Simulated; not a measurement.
A short molecular-dynamics run on Cu(NH3)(OMe) (CH6CuNO).

```yaml
crystal:
  periodic: [false, false, false]
  atoms:
    - {symbol: Cu, position_ang: [-0.013716, -0.487765, 0.391349]}
    - {symbol: N, position_ang: [0.041318, -0.662187, 2.306859]}
    - {symbol: H, position_ang: [-0.840859, -0.371634, 2.756658]}
    - {symbol: H, position_ang: [0.788533, -0.089695, 2.729402]}
    - {symbol: H, position_ang: [0.214960, -1.635688, 2.603871]}
    - {symbol: O, position_ang: [-0.065593, -0.495952, -1.394094]}
    - {symbol: C, position_ang: [-0.037393, 0.665345, -2.149320]}
    - {symbol: H, position_ang: [-0.914326, 1.356204, -1.996218]}
    - {symbol: H, position_ang: [-0.049636, 0.413242, -3.243161]}
    - {symbol: H, position_ang: [0.876711, 1.308140, -2.005336]}
basis:
  gaussian: {orbitals: "6-31G*"}
hamiltonian: {xc: {name: BLYP}}
md: {timestep: 0.5 fs, n_steps: 15, ensemble: nvt_nose_hoover, temperature: 1000, initial_velocities: maxwell_boltzmann, seed: 564}
scf: {omitted_lower_state_checks: [starts]}
```

```sh
$ dft run in.yaml --threads 2 --pin off --events-out ev --progress --plain --max-ram 32768MiB --backend cpu
```

| step | time (fs) | potential energy (eV) | kinetic (eV) | T (K) | conserved (eV) |
| --- | --- | --- | --- | --- | --- |
| 0 | 0.0 | -49305.7763 | 1.0341 | 1000 | -49304.7422 |
| 1 | 0.5 | -49305.7339 | 0.9923 | 960 | -49304.7416 |
| 2 | 1.0 | -49305.6358 | 0.8962 | 867 | -49304.7396 |
| 3 | 1.5 | -49305.5149 | 0.7782 | 753 | -49304.7368 |
| 4 | 2.0 | -49305.4156 | 0.6810 | 659 | -49304.7346 |
| 5 | 2.5 | -49305.3703 | 0.6358 | 615 | -49304.7345 |
| 6 | 3.0 | -49305.3812 | 0.6451 | 624 | -49304.7362 |
| 7 | 3.5 | -49305.4232 | 0.6852 | 663 | -49304.7381 |
| 8 | 4.0 | -49305.4658 | 0.7268 | 703 | -49304.7392 |
| 9 | 4.5 | -49305.4891 | 0.7499 | 725 | -49304.7395 |
| 10 | 5.0 | -49305.4864 | 0.7474 | 723 | -49304.7393 |
| 11 | 5.5 | -49305.4587 | 0.7202 | 696 | -49304.7390 |
| 12 | 6.0 | -49305.4112 | 0.6733 | 651 | -49304.7385 |
| 13 | 6.5 | -49305.3514 | 0.6143 | 594 | -49304.7378 |
| 14 | 7.0 | -49305.2907 | 0.5545 | 536 | -49304.7370 |
| 15 | 7.5 | -49305.2431 | 0.5079 | 491 | -49304.7361 |

Velocities are drawn at the set temperature; a run this short doesn't reach equilibrium.

The 6-31G sets use Cartesian d functions.

Frames (Å, forces in eV/Å):

```xyz
10
time=0.0 fs
Cu   -0.014   -0.488    0.391   -0.003    0.061   -0.236
N     0.041   -0.662    2.307   -0.036    0.065   -0.948
H    -0.841   -0.372    2.757   -0.023    0.008    0.052
H     0.789   -0.090    2.729    0.017    0.009    0.048
H     0.215   -1.636    2.604    0.016   -0.062    0.053
O    -0.066   -0.496   -1.394    0.011   -0.750    1.444
C    -0.037    0.665   -2.149    0.032    1.163   -0.762
H    -0.914    1.356   -1.996    0.165   -0.241    0.036
H    -0.050    0.413   -3.243   -0.001   -0.021    0.278
H     0.877    1.308   -2.005   -0.178   -0.232    0.035
10
time=0.5 fs
Cu   -0.015   -0.488    0.390    0.058    0.069   -0.110
N     0.042   -0.660    2.311    0.981   -0.874   -1.322
H    -0.819   -0.369    2.739   -1.083    0.274    0.563
H     0.781   -0.100    2.753    0.197    0.152    0.041
H     0.220   -1.647    2.615   -0.161    0.464   -0.130
O    -0.062   -0.496   -1.392    0.070   -0.643    1.284
C    -0.037    0.666   -2.150    0.017    1.263   -0.920
H    -0.914    1.362   -1.966    0.342   -0.376   -0.129
H    -0.069    0.403   -3.260    0.008    0.164    0.758
H     0.887    1.322   -2.017   -0.429   -0.492   -0.034
10
time=1.0 fs
Cu   -0.016   -0.489    0.388    0.120    0.078    0.020
N     0.042   -0.657    2.316    2.074   -1.728   -1.720
H    -0.799   -0.367    2.722   -2.203    0.572    1.078
H     0.775   -0.110    2.776    0.345    0.271    0.025
H     0.225   -1.658    2.627   -0.324    0.895   -0.284
O    -0.059   -0.496   -1.389    0.126   -0.537    1.113
C    -0.037    0.667   -2.152   -0.029    1.326   -1.002
H    -0.914    1.368   -1.936    0.494   -0.491   -0.296
H    -0.088    0.394   -3.275    0.029    0.326    1.153
H     0.895    1.335   -2.029   -0.633   -0.713   -0.087
10
time=1.5 fs
Cu   -0.017   -0.489    0.386    0.180    0.089    0.153
N     0.043   -0.656    2.320    3.026   -2.399   -2.030
H    -0.785   -0.362    2.708   -3.154    0.832    1.490
H     0.769   -0.119    2.799    0.446    0.359   -0.007
H     0.229   -1.666    2.637   -0.465    1.212   -0.406
O    -0.055   -0.496   -1.386    0.179   -0.437    0.937
C    -0.037    0.668   -2.153   -0.097    1.351   -1.010
H    -0.912    1.372   -1.906    0.615   -0.580   -0.459
H    -0.107    0.385   -3.288    0.058    0.464    1.458
H     0.903    1.346   -2.040   -0.788   -0.891   -0.126
10
time=2.0 fs
Cu   -0.018   -0.490    0.384    0.239    0.101    0.286
N     0.045   -0.654    2.324    3.571   -2.787   -2.131
H    -0.778   -0.356    2.698   -3.667    0.959    1.684
H     0.764   -0.127    2.822    0.490    0.413   -0.061
H     0.232   -1.671    2.647   -0.581    1.412   -0.493
O    -0.052   -0.496   -1.383    0.229   -0.347    0.759
C    -0.036    0.669   -2.155   -0.179    1.338   -0.954
H    -0.908    1.375   -1.878    0.699   -0.639   -0.612
H    -0.126    0.377   -3.297    0.090    0.576    1.673
H     0.908    1.354   -2.053   -0.891   -1.026   -0.151
10
time=2.5 fs
Cu   -0.019   -0.490    0.383    0.296    0.116    0.418
N     0.047   -0.653    2.327    3.536   -2.826   -1.961
H    -0.780   -0.347    2.692   -3.569    0.885    1.605
H     0.760   -0.135    2.846    0.475    0.433   -0.141
H     0.234   -1.673    2.655   -0.667    1.497   -0.548
O    -0.049   -0.496   -1.380    0.275   -0.271    0.582
C    -0.036    0.671   -2.157   -0.267    1.288   -0.845
H    -0.903    1.376   -1.851    0.744   -0.666   -0.749
H    -0.145    0.370   -3.302    0.122    0.660    1.804
H     0.911    1.361   -2.065   -0.943   -1.116   -0.164
10
time=3.0 fs
Cu   -0.021   -0.491    0.381    0.349    0.133    0.548
N     0.049   -0.652    2.330    2.953   -2.531   -1.562
H    -0.791   -0.337    2.689   -2.899    0.615    1.293
H     0.757   -0.141    2.868    0.407    0.425   -0.245
H     0.234   -1.672    2.662   -0.723    1.471   -0.570
O    -0.045   -0.496   -1.376    0.317   -0.211    0.409
C    -0.036    0.673   -2.159   -0.358    1.203   -0.693
H    -0.897    1.376   -1.826    0.749   -0.659   -0.866
H    -0.164    0.366   -3.302    0.150    0.717    1.854
H     0.912    1.365   -2.078   -0.945   -1.164   -0.167
10
time=3.5 fs
Cu   -0.022   -0.491    0.379    0.397    0.153    0.677
N     0.053   -0.652    2.333    2.031   -1.985   -1.050
H    -0.809   -0.325    2.690   -1.875    0.224    0.859
H     0.756   -0.146    2.891    0.299    0.396   -0.369
H     0.232   -1.667    2.668   -0.750    1.336   -0.559
O    -0.041   -0.496   -1.373    0.356   -0.167    0.242
C    -0.036    0.675   -2.161   -0.446    1.084   -0.503
H    -0.888    1.374   -1.803    0.714   -0.619   -0.958
H    -0.182    0.363   -3.299    0.170    0.747    1.824
H     0.911    1.365   -2.091   -0.896   -1.168   -0.162
10
time=4.0 fs
Cu   -0.023   -0.492    0.378    0.440    0.175    0.804
N     0.056   -0.652    2.335    1.019   -1.294   -0.549
H    -0.831   -0.312    2.692   -0.764   -0.192    0.416
H     0.755   -0.150    2.912    0.166    0.354   -0.506
H     0.228   -1.658    2.672   -0.747    1.093   -0.513
O    -0.038   -0.496   -1.370    0.392   -0.140    0.083
C    -0.036    0.677   -2.164   -0.531    0.932   -0.278
H    -0.878    1.370   -1.782    0.641   -0.546   -1.022
H    -0.200    0.361   -3.291    0.179    0.747    1.714
H     0.908    1.364   -2.105   -0.795   -1.130   -0.149
10
time=4.5 fs
Cu   -0.024   -0.492    0.376    0.477    0.199    0.931
N     0.060   -0.653    2.338    0.097   -0.541   -0.144
H    -0.855   -0.300    2.696    0.243   -0.559    0.038
H     0.754   -0.154    2.932    0.026    0.306   -0.646
H     0.223   -1.648    2.675   -0.717    0.744   -0.430
O    -0.034   -0.497   -1.366    0.425   -0.127   -0.067
C    -0.036    0.680   -2.166   -0.611    0.749   -0.016
H    -0.866    1.366   -1.763    0.529   -0.439   -1.052
H    -0.217    0.362   -3.278    0.172    0.715    1.518
H     0.902    1.359   -2.119   -0.640   -1.047   -0.131
10
time=5.0 fs
Cu   -0.025   -0.493    0.374    0.508    0.224    1.057
N     0.064   -0.653    2.340   -0.660    0.226    0.127
H    -0.878   -0.289    2.700    1.054   -0.844   -0.250
H     0.754   -0.157    2.951   -0.105    0.259   -0.778
H     0.216   -1.635    2.678   -0.663    0.297   -0.312
O    -0.030   -0.497   -1.363    0.453   -0.126   -0.210
C    -0.036    0.682   -2.168   -0.682    0.535    0.287
H    -0.853    1.360   -1.748    0.381   -0.300   -1.046
H    -0.234    0.364   -3.262    0.145    0.648    1.232
H     0.896    1.352   -2.133   -0.431   -0.920   -0.109
10
time=5.5 fs
Cu   -0.026   -0.493    0.373    0.535    0.249    1.182
N     0.067   -0.654    2.343   -1.244    0.975    0.266
H    -0.899   -0.280    2.703    1.654   -1.040   -0.451
H     0.753   -0.159    2.967   -0.213    0.217   -0.892
H     0.208   -1.622    2.679   -0.590   -0.225   -0.162
O    -0.027   -0.497   -1.360    0.478   -0.132   -0.345
C    -0.037    0.685   -2.171   -0.742    0.294    0.637
H    -0.839    1.353   -1.734    0.201   -0.130   -1.001
H    -0.251    0.368   -3.244    0.091    0.545    0.852
H     0.888    1.343   -2.148   -0.169   -0.752   -0.086
10
time=6.0 fs
Cu   -0.027   -0.494    0.371    0.557    0.272    1.303
N     0.071   -0.654    2.345   -1.680    1.669    0.293
H    -0.915   -0.274    2.705    2.066   -1.156   -0.582
H     0.752   -0.160    2.982   -0.290    0.182   -0.980
H     0.197   -1.609    2.680   -0.506   -0.778    0.006
O    -0.023   -0.497   -1.356    0.498   -0.142   -0.475
C    -0.037    0.688   -2.173   -0.784    0.030    1.034
H    -0.824    1.347   -1.723   -0.007    0.067   -0.917
H    -0.267    0.373   -3.223    0.006    0.404    0.382
H     0.879    1.332   -2.163    0.139   -0.547   -0.065
10
time=6.5 fs
Cu   -0.028   -0.494    0.370    0.576    0.293    1.420
N     0.074   -0.654    2.348   -1.994    2.250    0.246
H    -0.927   -0.270    2.705    2.320   -1.205   -0.659
H     0.750   -0.162    2.994   -0.330    0.157   -1.036
H     0.186   -1.598    2.681   -0.421   -1.295    0.167
O    -0.019   -0.498   -1.353    0.512   -0.149   -0.602
C    -0.038    0.691   -2.175   -0.801   -0.249    1.468
H    -0.810    1.340   -1.715   -0.232    0.285   -0.795
H    -0.284    0.379   -3.201   -0.110    0.231   -0.161
H     0.871    1.319   -2.178    0.479   -0.319   -0.049
10
time=7.0 fs
Cu   -0.029   -0.495    0.368    0.592    0.311    1.531
N     0.076   -0.654    2.350   -2.210    2.644    0.161
H    -0.934   -0.269    2.704    2.443   -1.197   -0.695
H     0.748   -0.162    3.004   -0.329    0.142   -1.055
H     0.174   -1.590    2.682   -0.342   -1.690    0.294
O    -0.015   -0.498   -1.350    0.520   -0.149   -0.727
C    -0.039    0.694   -2.177   -0.785   -0.529    1.915
H    -0.796    1.334   -1.708   -0.460    0.515   -0.642
H    -0.300    0.385   -3.180   -0.253    0.038   -0.741
H     0.865    1.306   -2.193    0.824   -0.084   -0.041
10
time=7.5 fs
Cu   -0.030   -0.495    0.367    0.606    0.325    1.635
N     0.079   -0.653    2.353   -2.338    2.776    0.073
H    -0.934   -0.271    2.702    2.448   -1.137   -0.697
H     0.744   -0.163    3.011   -0.288    0.139   -1.034
H     0.161   -1.586    2.684   -0.272   -1.886    0.356
O    -0.011   -0.498   -1.347    0.521   -0.138   -0.853
C    -0.040    0.696   -2.178   -0.733   -0.798    2.329
H    -0.783    1.329   -1.703   -0.675    0.742   -0.469
H    -0.317    0.392   -3.160   -0.408   -0.155   -1.296
H     0.860    1.293   -2.208    1.139    0.133   -0.043
```

Run time 26 s (2 threads of AMD EPYC 7R13 on a shared host).
